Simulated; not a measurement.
Two isomers of C2H6N2Si: A = `C[SiH]1N=C1N`, B = `C1=NC[SiH2]N1`.

Program: an electronic-structure code. Geometries: PBE0-D4/def2-TZVP. ΔE: electronic, gas phase. CCSD(T)/CBS is the MP2 limit (def2-TZVPP, def2-QZVPP) plus CCSD(T) − MP2 in def2-TZVPP, frozen cores. DFT in def2-TZVPP. B3LYP here is the variant with VWN-RPA as its local correlation; programs differ in this. One conformer a species, not always the lowest.

(1) Which isomer does CCSD(T)/CBS put lower? Give the gap. (Best estimate.)

(2) Give E(B) − E(A) in kcal/mol with r2SCAN-D4, B3LYP, HF/def2-TZVPP, CCSD(T)/def2-TZVPP, CCSD/def2-TZVPP, ωB97M-V, MP2/def2-TZVPP. (An estimate is asked.)

Largest T1 diagnostic: 0.014.

Answers

(1) The program gave: B, by 19.2 kcal/mol.

(2) The program gave: r2SCAN-D4 -17.1, B3LYP -17.4, HF/def2-TZVPP -21.5, CCSD(T)/def2-TZVPP -19.7, CCSD/def2-TZVPP -20.2, ωB97M-V -17.6, MP2/def2-TZVPP -18.2. None reverses the order clearly.

In def2-TZVPP, CCSD(T) changes the Hartree–Fock value by +1.9 kcal/mol (the triples alone add +0.5 kcal/mol) and MP2 changes it by +3.3 kcal/mol. The D4 term adds −1.3 kcal/mol with B3LYP and −0.6 kcal/mol with PBE0; it sums over pairs of atoms, weighted by their polarisabilities, and B3LYP, whose exchange is more repulsive, gets the larger term.

Wall times of runs on species here (11 atoms): PBE0-D4/def2-TZVPP single point (2 runs), 2.1 to 2.7 s each; PBE0-D4/def2-TZVP vibrational analysis, 2.7 min. They ran on 4 threads of Arm Neoverse V1 or Arm Neoverse V2 (where recorded). Some hosts were shared with other jobs. The program was a development build.
